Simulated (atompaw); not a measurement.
**Building the PAW (atompaw) potential for In (PBEsol, non-relativistic).**

atompaw 4.2.0.5 was run on this input:

```
In 49
GGA-PBESOL loggrid 1500 logderivrange -3 5 201
5 5 4 0 0 0
5 0 1.75
5 1 1.25
0 0 0
c
c
c
c
v
c
c
c
v
c
c
1
2.75 2.40 2.65 2.10
y
0.95
n
y
0.15
n
custom polynom vanderbiltortho gaussian
2 0 troulliermartins
2.75
1.80
2.75
2.75
PWSCFOUT
UPFDX 0.0125d0 UPFXMIN -7.d0 UPFZMESH 49.d0
END
```

Command:

```bash
atompaw < In.input > In.log
```

The program printed (summary file):

```
[... start of the log left out ...]
   5  1      1.2500000E+00 -2.0405165E-01

 Total energy
   Total                    :   -11479.06535315822839
   Valence                  :     -308.05058216194908

 PAW parameters:
       lmax =            1
         rc =    2.7508167794393614
        irc =         1112
   rc_shape =    2.4147670767205942
    rc_vloc =    2.6568803829201681
    rc_core =    2.1014342202123588
   Vloc: Norm-conserving Troullier-Martins with l= 2;e=   0.0000E+00
   Projector type: polynomial pseudization + Vanderbilt ortho.
   Gaussian compensation charge shape with gausstol =   1.0000E-04

 Number of basis functions     4
 No.   n  nodes  l      Energy         Cp coeff         Occ
  1    5    4    0   -0.5819526E+00  0.7889006E+00  0.1750000E+01
  2  999    5    0    0.9500000E+00 -0.5689617E-02  0.0000000E+00
  3    5    3    1   -0.2040517E+00  0.1421508E+03  0.1250000E+01
  4  999    4    1    0.1500000E+00  0.4178155E+02  0.0000000E+00

 Eigenvalues of overlap operator (in the basis of projectors):
    1       -1.84900820E+03
    2       -1.41472885E+00
    3        1.45627161E-01
    4        1.45388783E+00

The overlap operator has at least one negative eigenvalue!
It might be not positive definite...
Program is stopping.
This probably means that your projectors are too similar
or that your PAW basis is incomplete.
Advice: try to change your input parameters (f.i. : reference energies).
```

The run stopped because the overlap operator built from these waves and projectors is not positive definite.

The run took about 1.2 s on one core of a shared server CPU.
